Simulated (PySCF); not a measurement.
# Computed properties of In(H)2(Cl)(NH3) (ClH5InN), SMILES N.[Cl][InH2] (of its parts, which are bonded in the computed structure), neutral, multiplicity 1

In(H)2(Cl)(NH3) (ClH5InN), SMILES N.[Cl][InH2] (of its parts, which are bonded in the computed structure), neutral, multiplicity 1. The structure is a stationary point at B3LYP-D3(BJ)/def2-SVP. The def2 effective core potentials stand for the cores of In; spin–orbit coupling is left out. One conformer was computed; it need not be the lowest. All values are computed for the isolated molecule unless a solvent is named; none is compared with measurement here.

**Structure.** The optimised structure has Cs symmetry. All 18 harmonic modes at B3LYP-D3(BJ)/def2-SVP (PySCF) are real, so it is a minimum.

**Vibrations.** The strongest infrared lines (harmonic, unscaled, degenerate partners summed) lie at 1788 cm⁻¹ (300 km/mol, H 99 %), 618 cm⁻¹ (230 km/mol, H 92 %), 1146 cm⁻¹ (166 km/mol, H 84 %, N 16 %). The softest mode is at 116 cm⁻¹ and the zero-point energy is 32.1 kcal/mol.

**Electronic structure.** ωB97X/def2-TZVPD (PySCF) places the frontier levels at -9.99 and 0.84 eV, a gap of 10.83 eV, and gives a dipole moment of 5.50 D and a mean polarisability of 67.0 bohr³.

**Excitations.** TDDFT-M06-2X/def2-SVPD (PySCF) has S1 at 6.13 eV (202 nm, f = 0.019, weak); the most intense of the 10 singlets computed lies at 7.56 eV (f = 0.25). T1 (TDA) is at 5.78 eV. No vertical singlet excitation falls in the visible range (under 3.1 eV).
